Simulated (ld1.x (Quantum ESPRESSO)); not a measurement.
## polonium (Po): one change to a TM potential, before and after

```json
{
  "Element": "Po (Z = 84)",
  "Generator": "ld1.x (Quantum ESPRESSO) 7.5",
  "Type": "norm-conserving Troullier–Martins (Kleinman–Bylander form)",
  "Functional": "PBE",
  "Relativity": "scalar-relativistic",
  "Frozen core": "[Xe] 4f14",
  "Valence charge": "16",
  "Reference configuration": "5d10 6s1.75 6p4.25",
  "Partial waves": "6s (bound): rc 1.90 bohr; 5d (bound): rc 1.25 bohr; 6p (bound): rc 1.95 bohr",
  "Local potential": "the p channel",
  "Core correction": "none"
}
```

Change: core correction a·sin(br)/r model core inside 1.28 bohr.

Cutoffs: the cutoffs (Ry, on a coarse ladder) from which the occupation-weighted sum of valence levels, in a spherical-Bessel basis at the reference potential, stays within 10 and 1 mRy of its value at 400 Ry; they do not see the model core or the augmentation charge, which bear on the density cutoff. Errors are all-electron minus pseudo energies relative to the spin-unpolarised reference configuration.

What does the change do?

The potential gets neither clearly harder nor softer (90 Ry and 120 Ry → 90 Ry and 120 Ry); of the 7 tests that both files solve, the error grows in 3 and shrinks in 1 by more than 15 % and 0.3 meV (median size 3.0 → 3.4 meV); neither file shows a bound ghost. A model core, the more so a compact one, raises the density cutoff, which this test does not measure.

| quantity | base | changed |
| --- | --- | --- |
| cutoff, loose | 90 Ry | 90 Ry |
| cutoff, tight | 120 Ry | 120 Ry |
| bound ghosts | none | none |
| error for 5d10 6s2 6p4, meV [ΔE -2.83 eV] | +0.6 | +0.4 |
| error for 5d10 6s2 6p3, meV [ΔE 6.38 eV] | -3.0 | -3.4 |
| error for 5d10 6s2 6p2, meV [ΔE 23.37 eV] | -3.2 | -5.6 |
| error for 5d9 6s2 6p4, meV [ΔE 36.89 eV] | -126 | -155 |
| error for 5d10 6s2 6p4.3, meV [ΔE -4.22 eV] | +1.8 | +1.6 |
| error for 5d10 6s1 6p4, meV [ΔE 18.53 eV] | +2.0 | -0.2 |
| error for 5d9 6s2 6p5, meV [ΔE 26.52 eV] | -182 | -214 |
| s: phases at 2.15 bohr within 0.05 rad from the reference energy up to (Ry; the scan ends near 5) | 0.5 | 0.5 |
| p: phases at 2.15 bohr within 0.05 rad from the reference energy up to (Ry; the scan ends near 5) | 3.1 | 3.1 |
| d: phases at 2.15 bohr within 0.05 rad from the reference energy up to (Ry; the scan ends near 5) | 0.0 | 0.0 |

Timing: of two timed runs behind this, the shorter took 2.9 s of wall time and the longer 3.1 s, on one thread (processor not recorded).
